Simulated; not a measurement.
A short molecular-dynamics run on Hf(C5H4SeMe)Cl3 (C₆H₇Cl₃HfSe).

```yaml
crystal:
  periodic: [false, false, false]
  atoms:
    - {symbol: Hf, position_ang: [0.477416, -0.147483, -1.683681]}
    - {symbol: C, position_ang: [-0.082142, 0.702080, 0.588829]}
    - {symbol: Se, position_ang: [-1.880493, 1.271729, 0.770647]}
    - {symbol: C, position_ang: [-2.651528, -0.404447, 1.390324]}
    - {symbol: C, position_ang: [0.964280, 1.532306, 0.084554]}
    - {symbol: C, position_ang: [2.139441, 0.737851, -0.026579]}
    - {symbol: C, position_ang: [1.823868, -0.578774, 0.391305]}
    - {symbol: C, position_ang: [0.450952, -0.609695, 0.767622]}
    - {symbol: H, position_ang: [-3.718616, -0.199765, 1.555188]}
    - {symbol: H, position_ang: [-2.187688, -0.710495, 2.338764]}
    - {symbol: H, position_ang: [-2.540408, -1.177901, 0.616905]}
    - {symbol: H, position_ang: [0.873255, 2.587467, -0.174397]}
    - {symbol: H, position_ang: [3.107521, 1.077796, -0.397872]}
    - {symbol: H, position_ang: [2.506400, -1.429632, 0.398358]}
    - {symbol: H, position_ang: [-0.094487, -1.485314, 1.117198]}
    - {symbol: Cl, position_ang: [2.252381, -1.081899, -2.941793]}
    - {symbol: Cl, position_ang: [-0.207195, 1.713577, -2.981386]}
    - {symbol: Cl, position_ang: [-1.232968, -1.797391, -1.813987]}
basis:
  gaussian: {orbitals: def2-SVP}
hamiltonian: {xc: {name: PBE}, dispersion: d4}
md: {timestep: 0.5 fs, n_steps: 15, ensemble: nve, temperature: 1000, initial_velocities: maxwell_boltzmann, seed: 705}
scf: {omitted_lower_state_checks: [starts]}
```

```sh
$ dft run in.yaml --threads 2 --pin off --events-out ev --progress --plain --max-ram 32768MiB --backend cuda --devices 0, --max-vram 18GiB
```

```json
{"step": "0", "time (fs)": "0.0", "potential energy (eV)": "-110511.6165", "kinetic (eV)": "2.0682", "T (K)": "1000", "conserved (eV)": "-110509.5484"}
{"step": "1", "time (fs)": "0.5", "potential energy (eV)": "-110511.5683", "kinetic (eV)": "2.0201", "T (K)": "977", "conserved (eV)": "-110509.5482"}
{"step": "2", "time (fs)": "1.0", "potential energy (eV)": "-110511.4511", "kinetic (eV)": "1.9048", "T (K)": "921", "conserved (eV)": "-110509.5463"}
{"step": "3", "time (fs)": "1.5", "potential energy (eV)": "-110511.2980", "kinetic (eV)": "1.7550", "T (K)": "849", "conserved (eV)": "-110509.5430"}
{"step": "4", "time (fs)": "2.0", "potential energy (eV)": "-110511.1601", "kinetic (eV)": "1.6198", "T (K)": "783", "conserved (eV)": "-110509.5403"}
{"step": "5", "time (fs)": "2.5", "potential energy (eV)": "-110511.0785", "kinetic (eV)": "1.5385", "T (K)": "744", "conserved (eV)": "-110509.5400"}
{"step": "6", "time (fs)": "3.0", "potential energy (eV)": "-110511.0586", "kinetic (eV)": "1.5167", "T (K)": "733", "conserved (eV)": "-110509.5420"}
{"step": "7", "time (fs)": "3.5", "potential energy (eV)": "-110511.0710", "kinetic (eV)": "1.5266", "T (K)": "738", "conserved (eV)": "-110509.5444"}
{"step": "8", "time (fs)": "4.0", "potential energy (eV)": "-110511.0776", "kinetic (eV)": "1.5319", "T (K)": "741", "conserved (eV)": "-110509.5457"}
{"step": "9", "time (fs)": "4.5", "potential energy (eV)": "-110511.0545", "kinetic (eV)": "1.5087", "T (K)": "730", "conserved (eV)": "-110509.5458"}
{"step": "10", "time (fs)": "5.0", "potential energy (eV)": "-110510.9970", "kinetic (eV)": "1.4518", "T (K)": "702", "conserved (eV)": "-110509.5451"}
{"step": "11", "time (fs)": "5.5", "potential energy (eV)": "-110510.9128", "kinetic (eV)": "1.3686", "T (K)": "662", "conserved (eV)": "-110509.5442"}
{"step": "12", "time (fs)": "6.0", "potential energy (eV)": "-110510.8153", "kinetic (eV)": "1.2721", "T (K)": "615", "conserved (eV)": "-110509.5432"}
{"step": "13", "time (fs)": "6.5", "potential energy (eV)": "-110510.7193", "kinetic (eV)": "1.1771", "T (K)": "569", "conserved (eV)": "-110509.5422"}
{"step": "14", "time (fs)": "7.0", "potential energy (eV)": "-110510.6403", "kinetic (eV)": "1.0991", "T (K)": "531", "conserved (eV)": "-110509.5413"}
{"step": "15", "time (fs)": "7.5", "potential energy (eV)": "-110510.5939", "kinetic (eV)": "1.0535", "T (K)": "509", "conserved (eV)": "-110509.5405"}
```

Velocities are drawn at the set temperature; a run this short doesn't reach equilibrium.

In the def2 sets Hf takes a core potential; there is no spin–orbit coupling.

Frames (Å, forces in eV/Å):

```xyz
18
time=0.0 fs
Hf    0.477   -0.147   -1.684   -0.002   -0.007   -0.052
C    -0.082    0.702    0.589   -0.115    0.026    0.070
Se   -1.880    1.272    0.771   -0.105    0.196   -0.038
C    -2.652   -0.404    1.390    0.050    0.065   -0.014
C     0.964    1.532    0.085   -0.013    0.073   -0.026
C     2.139    0.738   -0.027    0.081    0.032   -0.014
C     1.824   -0.579    0.391    0.042   -0.061    0.017
C     0.451   -0.610    0.768   -0.023   -0.057    0.015
H    -3.719   -0.200    1.555   -0.228    0.045    0.032
H    -2.188   -0.710    2.339    0.087   -0.081    0.187
H    -2.540   -1.178    0.617    0.025   -0.171   -0.163
H     0.873    2.587   -0.174   -0.010    0.215   -0.044
H     3.108    1.078   -0.398    0.193    0.072   -0.067
H     2.506   -1.430    0.398    0.138   -0.174    0.011
H    -0.094   -1.485    1.117   -0.101   -0.171    0.079
Cl    2.252   -1.082   -2.942    0.029   -0.013   -0.009
Cl   -0.207    1.714   -2.981   -0.013    0.039   -0.008
Cl   -1.233   -1.797   -1.814   -0.036   -0.028    0.024
18
time=0.5 fs
Hf    0.476   -0.148   -1.685    0.019    0.042    0.012
C    -0.080    0.706    0.591   -0.167   -0.107    0.078
Se   -1.881    1.273    0.771   -0.111    0.249   -0.055
C    -2.658   -0.398    1.393    1.385   -0.222   -0.041
C     0.972    1.532    0.084   -0.461    0.639   -0.008
C     2.133    0.732   -0.024    0.618    0.227   -0.184
C     1.820   -0.576    0.388    0.249   -0.809    0.183
C     0.451   -0.609    0.768   -0.064    0.147   -0.032
H    -3.694   -0.219    1.552   -1.515    0.364    0.248
H    -2.186   -0.711    2.337    0.053   -0.033    0.155
H    -2.545   -1.175    0.630    0.081   -0.265   -0.319
H     0.875    2.603   -0.160    0.082   -0.240    0.013
H     3.109    1.061   -0.382    0.193    0.118   -0.099
H     2.498   -1.445    0.407   -0.061    0.202   -0.036
H    -0.077   -1.488    1.122   -0.247   -0.270    0.127
Cl    2.252   -1.079   -2.941    0.052   -0.027   -0.030
Cl   -0.206    1.714   -2.978   -0.024    0.054   -0.026
Cl   -1.226   -1.800   -1.813   -0.082   -0.068    0.015
18
time=1.0 fs
Hf    0.475   -0.149   -1.687    0.041    0.092    0.076
C    -0.077    0.710    0.593   -0.217   -0.237    0.085
Se   -1.881    1.273    0.771   -0.122    0.301   -0.071
C    -2.665   -0.392    1.395    2.823   -0.505   -0.097
C     0.980    1.531    0.083   -0.908    1.165    0.031
C     2.127    0.726   -0.021    1.183    0.436   -0.364
C     1.815   -0.573    0.385    0.419   -1.541    0.355
C     0.452   -0.609    0.769   -0.125    0.317   -0.066
H    -3.673   -0.237    1.549   -2.893    0.656    0.478
H    -2.185   -0.711    2.336    0.011    0.019    0.114
H    -2.550   -1.173    0.642    0.136   -0.340   -0.453
H     0.877    2.619   -0.146    0.170   -0.649    0.049
H     3.111    1.044   -0.367    0.172    0.157   -0.124
H     2.489   -1.460    0.416   -0.229    0.548   -0.087
H    -0.060   -1.492    1.126   -0.370   -0.339    0.163
Cl    2.251   -1.076   -2.940    0.076   -0.040   -0.051
Cl   -0.206    1.715   -2.975   -0.035    0.069   -0.045
Cl   -1.219   -1.802   -1.812   -0.129   -0.109    0.007
18
time=1.5 fs
Hf    0.474   -0.150   -1.688    0.064    0.142    0.140
C    -0.074    0.713    0.595   -0.263   -0.359    0.090
Se   -1.881    1.274    0.771   -0.137    0.351   -0.086
C    -2.671   -0.386    1.397    4.092   -0.739   -0.156
C     0.987    1.531    0.083   -1.340    1.620    0.091
C     2.121    0.721   -0.018    1.758    0.655   -0.545
C     1.811   -0.570    0.383    0.540   -2.224    0.528
C     0.452   -0.609    0.770   -0.213    0.439   -0.082
H    -3.659   -0.254    1.548   -4.092    0.872    0.679
H    -2.184   -0.711    2.335   -0.035    0.071    0.074
H    -2.554   -1.172    0.653    0.183   -0.386   -0.555
H     0.880    2.632   -0.131    0.250   -0.988    0.061
H     3.114    1.028   -0.352    0.133    0.189   -0.144
H     2.480   -1.474    0.424   -0.352    0.842   -0.142
H    -0.045   -1.496    1.132   -0.465   -0.367    0.183
Cl    2.250   -1.074   -2.940    0.099   -0.053   -0.073
Cl   -0.205    1.716   -2.972   -0.046    0.085   -0.063
Cl   -1.212   -1.805   -1.811   -0.177   -0.151   -0.002
18
time=2.0 fs
Hf    0.473   -0.151   -1.690    0.089    0.195    0.204
C    -0.072    0.717    0.596   -0.305   -0.469    0.092
Se   -1.881    1.275    0.771   -0.151    0.401   -0.100
C    -2.676   -0.380    1.399    4.851   -0.896   -0.180
C     0.994    1.530    0.082   -1.744    1.980    0.170
C     2.115    0.715   -0.015    2.324    0.874   -0.722
C     1.807   -0.568    0.380    0.609   -2.831    0.695
C     0.452   -0.609    0.771   -0.326    0.504   -0.075
H    -3.655   -0.268    1.548   -4.779    0.977    0.800
H    -2.182   -0.711    2.334   -0.079    0.120    0.044
H    -2.558   -1.172    0.663    0.221   -0.398   -0.622
H     0.883    2.644   -0.117    0.319   -1.239    0.051
H     3.117    1.012   -0.338    0.083    0.218   -0.160
H     2.470   -1.486    0.433   -0.424    1.069   -0.195
H    -0.030   -1.502    1.137   -0.529   -0.346    0.183
Cl    2.249   -1.071   -2.939    0.123   -0.066   -0.094
Cl   -0.204    1.717   -2.970   -0.057    0.101   -0.080
Cl   -1.205   -1.807   -1.810   -0.225   -0.193   -0.011
18
time=2.5 fs
Hf    0.472   -0.152   -1.692    0.116    0.248    0.269
C    -0.069    0.720    0.598   -0.343   -0.567    0.090
Se   -1.881    1.276    0.771   -0.164    0.451   -0.114
C    -2.681   -0.375    1.401    4.864   -0.978   -0.139
C     1.001    1.531    0.082   -2.106    2.232    0.265
C     2.110    0.710   -0.013    2.858    1.086   -0.886
C     1.803   -0.567    0.377    0.628   -3.340    0.848
C     0.452   -0.608    0.771   -0.463    0.511   -0.046
H    -3.663   -0.281    1.550   -4.719    0.974    0.804
H    -2.181   -0.711    2.333   -0.116    0.162    0.029
H    -2.561   -1.173    0.672    0.244   -0.373   -0.649
H     0.887    2.652   -0.102    0.374   -1.397    0.021
H     3.120    0.997   -0.324    0.029    0.245   -0.176
H     2.459   -1.495    0.440   -0.443    1.219   -0.244
H    -0.017   -1.508    1.143   -0.564   -0.275    0.162
Cl    2.248   -1.068   -2.938    0.147   -0.079   -0.115
Cl   -0.204    1.718   -2.967   -0.068    0.116   -0.098
Cl   -1.198   -1.810   -1.809   -0.274   -0.237   -0.019
18
time=3.0 fs
Hf    0.471   -0.153   -1.693    0.145    0.303    0.335
C    -0.067    0.724    0.600   -0.375   -0.649    0.085
Se   -1.881    1.277    0.771   -0.174    0.501   -0.128
C    -2.684   -0.369    1.403    4.149   -1.026   -0.039
C     1.007    1.532    0.081   -2.415    2.364    0.369
C     2.105    0.705   -0.010    3.338    1.283   -1.032
C     1.799   -0.566    0.375    0.600   -3.733    0.981
C     0.452   -0.607    0.772   -0.617    0.465    0.004
H    -3.681   -0.291    1.554   -3.932    0.900    0.693
H    -2.180   -0.710    2.332   -0.146    0.197    0.032
H    -2.564   -1.174    0.678    0.251   -0.309   -0.637
H     0.891    2.657   -0.087    0.413   -1.457   -0.024
H     3.123    0.982   -0.310   -0.021    0.272   -0.193
H     2.446   -1.502    0.448   -0.410    1.288   -0.287
H    -0.004   -1.515    1.150   -0.574   -0.158    0.122
Cl    2.248   -1.065   -2.938    0.171   -0.092   -0.137
Cl   -0.203    1.719   -2.964   -0.079    0.132   -0.115
Cl   -1.191   -1.812   -1.808   -0.324   -0.282   -0.028
18
time=4.0 fs
Hf    0.469   -0.154   -1.696    0.210    0.418    0.466
C    -0.062    0.730    0.604   -0.429   -0.772    0.066
Se   -1.881    1.279    0.772   -0.182    0.602   -0.157
C    -2.688   -0.359    1.407    1.636   -1.170    0.192
C     1.018    1.535    0.081   -2.839    2.241    0.595
C     2.098    0.696   -0.006    4.060    1.597   -1.242
C     1.792   -0.566    0.370    0.420   -4.108    1.164
C     0.452   -0.606    0.773   -0.940    0.262    0.146
H    -3.744   -0.304    1.567   -1.275    0.723    0.296
H    -2.179   -0.707    2.331   -0.182    0.240    0.083
H    -2.568   -1.179    0.688    0.216   -0.085   -0.509
H     0.904    2.657   -0.058    0.442   -1.278   -0.149
H     3.129    0.955   -0.284   -0.088    0.329   -0.235
H     2.419   -1.505    0.460   -0.194    1.170   -0.343
H     0.016   -1.529    1.163   -0.548    0.159    0.002
Cl    2.246   -1.060   -2.936    0.218   -0.119   -0.179
Cl   -0.202    1.721   -2.958   -0.100    0.165   -0.149
Cl   -1.177   -1.817   -1.806   -0.424   -0.374   -0.046
18
time=4.5 fs
Hf    0.468   -0.155   -1.698    0.246    0.478    0.533
C    -0.060    0.733    0.606   -0.452   -0.812    0.052
Se   -1.881    1.280    0.772   -0.184    0.649   -0.169
C    -2.690   -0.354    1.410    0.421   -1.292    0.255
C     1.023    1.537    0.081   -2.943    1.975    0.709
C     2.096    0.692   -0.004    4.276    1.702   -1.301
C     1.788   -0.568    0.369    0.275   -4.066    1.205
C     0.451   -0.605    0.774   -1.090    0.137    0.224
H    -3.781   -0.308    1.574    0.012    0.663    0.099
H    -2.180   -0.705    2.331   -0.191    0.250    0.124
H    -2.569   -1.182    0.690    0.180    0.058   -0.409
H     0.911    2.652   -0.044    0.432   -1.037   -0.222
H     3.132    0.942   -0.272   -0.095    0.359   -0.261
H     2.405   -1.503    0.465   -0.015    0.980   -0.352
H     0.024   -1.536    1.170   -0.528    0.329   -0.065
Cl    2.245   -1.057   -2.936    0.242   -0.132   -0.201
Cl   -0.201    1.722   -2.955   -0.111    0.181   -0.166
Cl   -1.170   -1.820   -1.804   -0.475   -0.421   -0.054
18
time=5.0 fs
Hf    0.467   -0.156   -1.699    0.284    0.539    0.599
C    -0.058    0.736    0.608   -0.473   -0.840    0.037
Se   -1.881    1.281    0.772   -0.185    0.694   -0.181
C    -2.691   -0.349    1.412   -0.560   -1.431    0.269
C     1.027    1.539    0.080   -2.973    1.574    0.818
C     2.094    0.688   -0.003    4.385    1.765   -1.325
C     1.785   -0.570    0.367    0.101   -3.864    1.210
C     0.451   -0.604    0.775   -1.222    0.016    0.297
H    -3.819   -0.311    1.582    1.066    0.622   -0.066
H    -2.180   -0.702    2.331   -0.196    0.253    0.170
H    -2.569   -1.185    0.692    0.136    0.206   -0.298
H     0.920    2.645   -0.030    0.405   -0.698   -0.297
H     3.134    0.930   -0.260   -0.081    0.391   -0.291
H     2.391   -1.498    0.469    0.207    0.704   -0.347
H     0.031   -1.542    1.177   -0.511    0.487   -0.129
Cl    2.245   -1.055   -2.935    0.265   -0.146   -0.222
Cl   -0.200    1.723   -2.952   -0.121    0.197   -0.182
Cl   -1.163   -1.822   -1.803   -0.526   -0.469   -0.062
18
time=5.5 fs
Hf    0.466   -0.157   -1.701    0.325    0.601    0.664
C    -0.056    0.738    0.610   -0.492   -0.855    0.020
Se   -1.881    1.282    0.772   -0.185    0.735   -0.190
C    -2.693   -0.345    1.414   -1.288   -1.569    0.245
C     1.031    1.542    0.081   -2.935    1.050    0.920
C     2.094    0.684   -0.002    4.388    1.786   -1.318
C     1.781   -0.573    0.366   -0.097   -3.510    1.179
C     0.450   -0.604    0.776   -1.330   -0.090    0.360
H    -3.854   -0.312    1.590    1.864    0.595   -0.195
H    -2.182   -0.699    2.332   -0.198    0.250    0.215
H    -2.570   -1.188    0.693    0.089    0.346   -0.185
H     0.930    2.636   -0.017    0.364   -0.273   -0.371
H     3.136    0.920   -0.250   -0.048    0.424   -0.322
H     2.377   -1.491    0.472    0.466    0.351   -0.327
H     0.036   -1.547    1.183   -0.502    0.622   -0.183
Cl    2.244   -1.052   -2.935    0.288   -0.159   -0.243
Cl   -0.200    1.724   -2.949   -0.132    0.213   -0.198
Cl   -1.157   -1.825   -1.802   -0.577   -0.517   -0.070
18
time=6.0 fs
Hf    0.464   -0.158   -1.702    0.367    0.663    0.730
C    -0.055    0.741    0.612   -0.510   -0.859    0.002
Se   -1.881    1.283    0.772   -0.185    0.771   -0.198
C    -2.695   -0.341    1.416   -1.791   -1.688    0.198
C     1.034    1.545    0.081   -2.835    0.430    1.010
C     2.094    0.681   -0.001    4.290    1.764   -1.281
C     1.778   -0.577    0.365   -0.304   -3.026    1.114
C     0.449   -0.603    0.776   -1.410   -0.170    0.409
H    -3.884   -0.311    1.597    2.432    0.575   -0.290
H    -2.183   -0.695    2.332   -0.198    0.243    0.256
H    -2.570   -1.189    0.693    0.043    0.469   -0.080
H     0.941    2.626   -0.005    0.314    0.216   -0.438
H     3.139    0.910   -0.240    0.004    0.455   -0.355
H     2.364   -1.484    0.474    0.747   -0.058   -0.293
H     0.040   -1.550    1.189   -0.504    0.723   -0.226
Cl    2.243   -1.049   -2.934    0.310   -0.172   -0.265
Cl   -0.199    1.725   -2.946   -0.142    0.228   -0.214
Cl   -1.150   -1.827   -1.801   -0.628   -0.566   -0.077
18
time=6.5 fs
Hf    0.463   -0.159   -1.704    0.412    0.726    0.795
C    -0.053    0.743    0.614   -0.529   -0.852   -0.017
Se   -1.881    1.284    0.772   -0.186    0.802   -0.203
C    -2.697   -0.337    1.419   -2.112   -1.778    0.144
C     1.036    1.548    0.081   -2.686   -0.237    1.084
C     2.095    0.678    0.000    4.104    1.703   -1.219
C     1.774   -0.581    0.364   -0.500   -2.454    1.022
C     0.447   -0.602    0.777   -1.461   -0.220    0.440
H    -3.909   -0.310    1.603    2.811    0.558   -0.359
H    -2.186   -0.690    2.334   -0.197    0.233    0.288
H    -2.570   -1.190    0.694    0.002    0.566    0.011
H     0.952    2.617    0.006    0.259    0.727   -0.496
H     3.141    0.901   -0.230    0.069    0.485   -0.388
H     2.353   -1.476    0.476    1.028   -0.489   -0.251
H     0.044   -1.552    1.195   -0.518    0.785   -0.252
Cl    2.243   -1.047   -2.933    0.333   -0.185   -0.286
Cl   -0.198    1.726   -2.943   -0.152    0.244   -0.230
Cl   -1.143   -1.830   -1.800   -0.678   -0.615   -0.084
18
time=7.5 fs
Hf    0.461   -0.160   -1.707    0.507    0.851    0.923
C    -0.050    0.747    0.619   -0.568   -0.809   -0.054
Se   -1.881    1.286    0.772   -0.186    0.847   -0.206
C    -2.703   -0.331    1.423   -2.354   -1.841    0.067
C     1.040    1.555    0.083   -2.294   -1.437    1.168
C     2.100    0.674    0.001    3.524    1.485   -1.037
C     1.767   -0.591    0.363   -0.733   -1.292    0.796
C     0.444   -0.600    0.780   -1.470   -0.218    0.443
H    -3.937   -0.302    1.614    3.150    0.527   -0.437
H    -2.191   -0.679    2.339   -0.196    0.206    0.317
H    -2.570   -1.186    0.695   -0.062    0.661    0.134
H     0.977    2.605    0.024    0.162    1.567   -0.565
H     3.146    0.888   -0.215    0.216    0.531   -0.445
H     2.339   -1.466    0.478    1.464   -1.209   -0.165
H     0.046   -1.549    1.204   -0.582    0.781   -0.253
Cl    2.242   -1.041   -2.932    0.376   -0.210   -0.329
Cl   -0.197    1.728   -2.938   -0.172    0.274   -0.262
Cl   -1.130   -1.835   -1.798   -0.779   -0.714   -0.097
```

Hardware: 2 threads of AMD EPYC 7R13 on a shared host and a share (18 GiB) of an NVIDIA H100 80GB HBM3. Wall time 65 s, peak host memory 0.87 GiB.
